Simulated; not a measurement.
`[NH2][AlH][CH2][SiH3]`, relaxed with RKS PBE0-D4/def2-TZVP from a PBE-D4/def2-SVP geometry. The force threshold is 0.005 eV/Å; the program also tests the step.

The species carries charge 0 and has multiplicity 1.

Start:

```xyz
12

N     1.516    1.417   -1.454
Al    1.296    0.245   -0.124
C    -0.381    0.238    0.904
Si   -1.523   -1.205    0.494
H     0.847    2.132   -1.749
H     2.349    1.464   -2.046
H     2.501   -0.767    0.156
H    -0.936    1.188    0.743
H    -0.133    0.176    1.987
H    -2.785   -1.210    1.322
H    -0.820   -2.520    0.725
H    -1.930   -1.159   -0.958
```

| step | energy (eV) | largest force (eV/Å) | largest move (Å) |
| --- | --- | --- | --- |
| 1 | -17125.0922 | 0.530 | 0.000 |
| 2 | -17125.1304 | 0.150 | 0.039 |
| 3 | -17125.1344 | 0.025 | 0.029 |
| 4 | -17125.1348 | 0.019 | 0.029 |
| 5 | -17125.1352 | 0.053 | 0.049 |
| 6 | -17125.1357 | 0.049 | 0.060 |
| 7 | -17125.1359 | 0.168 | 0.120 |
| 8 | -17125.1368 | 0.067 | 0.020 |
| 9 | -17125.1375 | 0.012 | 0.028 |
| 10 | -17125.1383 | 0.031 | 0.095 |
| 11 (rejected) | -17125.1356 | 0.207 | 0.195 |
| 13 | -17125.1388 | 0.004 | 0.029 |
| 15 | -17125.1397 | 0.105 | 0.086 |
| 17 | -17125.1407 | 0.010 | 0.024 |
| 19 (rejected) | -17125.1409 | 0.188 | 0.195 |
| 21 | -17125.1424 | 0.075 | 0.098 |
| 23 | -17125.1435 | 0.041 | 0.123 |
| 25 | -17125.1442 | 0.042 | 0.089 |
| 27 | -17125.1446 | 0.037 | 0.032 |
| 29 | -17125.1450 | 0.041 | 0.061 |
| 31 | -17125.1450 | 0.014 | 0.010 |
| 33 | -17125.1451 | 0.009 | 0.009 |
| 35 | -17125.1451 | 0.007 | 0.007 |
| 36 | -17125.1451 | 0.002 | 0.002 |

End:

```xyz
12

N     1.266    0.915   -1.551
Al    1.399    0.437    0.145
C    -0.247    0.133    1.151
Si   -1.486   -0.937    0.265
H     0.401    1.025   -2.056
H     2.048    1.102   -2.157
H     2.853    0.276    0.754
H    -0.717    1.104    1.350
H    -0.007   -0.310    2.123
H    -2.726   -1.177    1.055
H    -0.894   -2.266   -0.058
H    -1.890   -0.302   -1.021
```

Hardware: 4 threads of a server CPU on a shared host. Wall time 110 s, peak host memory 0.48 GiB.

Hardware used for the timed runs behind this: 4 threads of virtual AMD Turin. The machines were shared with other jobs. The program was a development build.
